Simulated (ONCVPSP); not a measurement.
Varying the ONCV potential for Tb

Base potential:

```
Element                 : terbium (Tb)
Generator               : ONCVPSP 4.0.1
Type                    : optimised norm-conserving Vanderbilt (ONCV)
Functional              : PBE
Relativity              : non-relativistic
Frozen core             : [Kr]
Valence charge          : 29
Reference configuration : 4d10 4f8.5 5s2 5p6 5d0.5 6s2
Partial waves           : 5s+6s: rc 2.55 bohr, ncon 3, nbas 6, qcut 4.3 1/bohr, 3 projectors, debl 2.8 Ha; 5p: rc 1.50 bohr, ncon 4, nbas 9, qcut 4.5 1/bohr, 2 projectors, debl 1 Ha; 4d+5d: rc 1.10 bohr, ncon 5, nbas 9, qcut 12.4 1/bohr, 2 projectors; 4f: rc 1.10 bohr, ncon 5, nbas 9, qcut 17.4 1/bohr, local
Local potential         : the f channel
Core correction         : Teter function, fcfact 1.75, rcfact 1.2
```

All-electron outer shells of the reference configuration (PBE, non-relativistic, ld1.x):

| shell | level (eV) | outermost node (bohr) | outermost maximum (bohr) |
| --- | --- | --- | --- |
| 4p | -269.42 | 0.29 | 0.54 |
| 4d | -152.73 | 0.26 | 0.55 |
| 5s | -42.94 | 0.68 | 1.25 |
| 5p | -25.59 | 0.71 | 1.38 |
| 4f | -10.06 | – | 0.54 |
| 6s | -3.67 | 1.70 | 3.67 |
| 5d | -2.62 | 0.78 | 1.94 |

Cutoffs, loose and tight: the cutoffs (Ha) at which the residual kinetic energy of the hardest occupied pseudo-wave falls to 1 and 0.1 mHa per electron. They do not see the model core or the augmentation charge, which bear on the density cutoff. Test errors are all-electron minus pseudo excitation energies from the reference, over the configurations 4d10 4f9 5s2 5p6 5d0 6s2; 4d10 4f9 5s2 5p6 5d0 6s1; 4d10 4f9 5s2 5p6 5d0 6s0; 4d10 4f8 5s2 5p6 5d0 6s2. A dash means not determined; rows that change the core or the reference have their own tests.

A true bound ghost makes a file unfit for plane-wave use even where its test errors are small: the radial tests pick states by their node count and pass the ghost by.

| change | outcome | cutoff, loose | cutoff, tight | bound ghosts | GHOST(+) flags above zero | largest test error (meV) |
| --- | --- | --- | --- | --- | --- | --- |
| base | generated | 125 Ha | 222 Ha | s, p | s | tests left out (the all-electron energies of this program are off by 10 to 40 meV for near-neutral 4f atoms) |
| d: rc 0.76 | failed: test_data: rc < rc(lloc) for l = 2. Not allowed. | – | – | – | – | – |
| d: rc 0.86 | failed: test_data: rc < rc(lloc) for l = 2. Not allowed. | – | – | – | – | – |
| d: rc 0.92 | failed: test_data: rc < rc(lloc) for l = 2. Not allowed. | – | – | – | – | – |
| d: rc 1.06 | failed: test_data: rc < rc(lloc) for l = 2. Not allowed. | – | – | – | – | – |
| d: rc 1.22 | generated | 125 Ha | 137 Ha | s, p | s | tests left out (the all-electron energies of this program are off by 10 to 40 meV for near-neutral 4f atoms) |
| d: rc 1.34 | generated | 125 Ha | 137 Ha | s, p | s | tests left out (the all-electron energies of this program are off by 10 to 40 meV for near-neutral 4f atoms) |
| d: rc 1.44 | generated | 125 Ha | 137 Ha | s, p | s | tests left out (the all-electron energies of this program are off by 10 to 40 meV for near-neutral 4f atoms) |
| d: rc 1.5 | generated | 125 Ha | 137 Ha | s, p | s | tests left out (the all-electron energies of this program are off by 10 to 40 meV for near-neutral 4f atoms) |
| d: rc 1.62 | generated | 125 Ha | 137 Ha | s, p | s | tests left out (the all-electron energies of this program are off by 10 to 40 meV for near-neutral 4f atoms) |

What comes out with this change to the base: d: rc 1.12?

outcome: generated; cutoff, loose: 125 Ha; cutoff, tight: 211 Ha; bound ghosts: s, p; GHOST(+) flags above zero: s; largest test error (meV): tests left out (the all-electron energies of this program are off by 10 to 40 meV for near-neutral 4f atoms).

Reading the sweep of the d radius (base included, trends over the rows without a ghost): Bound ghosts are found at 1.1, 1.12, 1.22, 1.34, 1.44, 1.5, 1.62 bohr. Every judged row has one, so this setting neither creates nor removes them. The generation fails at 0.76, 0.86, 0.92, 1.06 bohr.
